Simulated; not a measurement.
(1) Predict a relaxed structure of `CN1C=CC(=C/C=C/c2scc[s+]2)C=C1`, charge 1, singlet, at PBE-D4/def2-SVP.

## Answers

(1) 
```tsv
atom	x (Å)	y (Å)	z (Å)
C1	5.1766	-0.6388	-0.7492
N2	3.7127	-0.7106	-0.6801
C3	2.9904	0.3398	-0.1734
C4	1.6206	0.2845	-0.0469
C5	0.8848	-0.8824	-0.4413
C6	-0.5308	-1.0171	-0.3543
C7	-1.4186	-0.0589	0.1236
C8	-2.8145	-0.2364	0.1769
C9	-3.7280	0.7071	0.6533
S10	-3.2953	2.2818	1.2892
C11	-4.9252	2.7966	1.6345
C12	-5.9208	1.9218	1.3427
S13	-5.4475	0.3927	0.6560
C14	1.6823	-1.9557	-0.9579
C15	3.0517	-1.8490	-1.0631
H16	5.6283	-0.9688	0.2085
H17	5.5409	-1.2894	-1.5647
H18	5.4885	0.4007	-0.9588
H19	3.5710	1.2254	0.1210
H20	1.1100	1.1676	0.3598
H21	-0.9518	-1.9736	-0.7059
H22	-1.0161	0.9050	0.4843
H23	-3.2320	-1.1902	-0.1858
H24	-5.0642	3.7959	2.0708
H25	-6.9927	2.1030	1.5057
H26	1.2028	-2.8889	-1.2864
H27	3.6768	-2.6620	-1.4583
```
 This is one stationary point.

Timing: the PBE-D4/def2-SVP relaxation behind this (27 atoms in its input) took 37 s on 4 threads of Intel Xeon at 2.7 GHz. Launch command: `dft run in.yaml --threads 4 --pin off --events-out ev --progress --plain --max-ram 9574MiB`. The host was shared, and the program was a development build.
